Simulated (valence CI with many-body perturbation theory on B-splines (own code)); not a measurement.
**Level structure of Fm67+**

Level of theory: configuration interaction combined with many-body perturbation theory (CI+MBPT): five valence electrons over a frozen Dirac-Fock core [Ar] 3d10, radial functions for each j: 9 s, 9 p, 8 d, 6 f, 3 g, 1 h, with the one-electron correlation potential Σ1 (screened to all orders), the two-electron term Σ2, the three-electron term Σ3, Breit, model QED; selected single and double excitations, second order for the rest (own B-spline code, finite nucleus).

No measured spectrum was set against this ion. As an estimate, large intervals hold to a few tenths of a per cent, small ones and those within an open d or f shell to about a per cent. Among the levels kept, up to 540 cm⁻¹ of a level comes from second order outside the variational space, and about a tenth of that is noise between levels of different J, which matters for small intervals.

Levels 46 to 58 of 58, with energies above the lowest level, (4s^2 4p1/2^2 4p3/2) J=3/2. "Leading %" is the weight of the configuration and term that name the level; weights of strongly mixed levels are sums over their largest components and can fall short. In the jj column 3d3/2^4 stands for four electrons in 3d with j = 3/2. Lifetimes count E1, E2, E3, M1 and M2 decay at the calculated energies, and are blank where another channel may lead or the interval is too uncertain; long ones can be off by a factor of two.

| No. | Configuration | Term | J | E (Ry) | Leading % | g | Lifetime | Leading jj |
| --- | --- | --- | --- | --- | --- | --- | --- | --- |
| 46 | 4s²4p4d² | ⁴G° | 7/2 | 79.906 | 46 | 1.006 | 1.43 ps | 4s^2 4p1/2 4d3/2 4d5/2 (87 %) |
| 47 | 4s²4p4d² | ²D° | 5/2 | 80.102 | 22 | 1.036 | 758 fs | 4s^2 4p1/2 4d3/2 4d5/2 (89 %) |
| 48 | 4s²4p4d² | ²H° | 9/2 | 80.186 | 45 | 0.995 | 2.86 ps | 4s^2 4p1/2 4d3/2 4d5/2 (79 %) |
| 49 | 4s²4p4d² | ⁴D° | 3/2 | 80.446 | 40 | 1.133 | 684 fs | 4s^2 4p1/2 4d3/2 4d5/2 (95 %) |
| 50 | 4s²4p4d² | ⁴P° | 1/2 | 80.614 | 49 | 1.779 | 676 fs | 4s^2 4p1/2 4d3/2 4d5/2 (98 %) |
| 51 | 4s²4p²4f | ⁴G° | 7/2 | 81.797 | 35 | 1.007 | 162 fs | 4s^2 4p1/2 4p3/2 4f5/2 (64 %) |
| 52 | 4s²4p²4f | ⁴G° | 5/2 | 81.802 | 36 | 0.953 | 454 fs | 4s^2 4p1/2 4p3/2 4f5/2 (82 %) |
| 53 | 4s²4p²4f | ²G° | 7/2 | 81.873 | 43 | 1.008 | 172 fs | 4s^2 4p1/2 4p3/2 4f5/2 (69 %) |
| 54 | 4s²4p²4f | ⁴F° | 3/2 | 82.014 | 69 | 0.572 | 805 fs | 4s^2 4p1/2 4p3/2 4f5/2 (96 %) |
| 55 | 4s²4p²4f | ²F° | 5/2 | 82.043 | 28 | 1.005 | 102 fs | 4s^2 4p1/2 4p3/2 4f5/2 (51 %) |
| 56 | 4s²4p4d² | ²P° | 3/2 | 82.734 | 19 | 1.177 | 72.9 fs | 4s^2 4p1/2 4d3/2 4d5/2 (66 %) |
| 57 | 4s²4p²4f | ²H° | 9/2 | 82.909 | 38 | 1.027 | 520 fs | 4s^2 4p1/2 4p3/2 4f5/2 (73 %) |
| 58 | 4s²4p²4f | ²F° | 5/2 | 82.991 | 30 | 1.065 | 108 fs | 4s^2 4p1/2 4p3/2 4f5/2 (56 %) |

Where two levels of one J and parity lie close, their mixing, g and order are uncertain.

Run time: the calculation behind this needed 3.4 min of wall time on one thread of Arm Neoverse V2. The host was shared, so the time is rough.
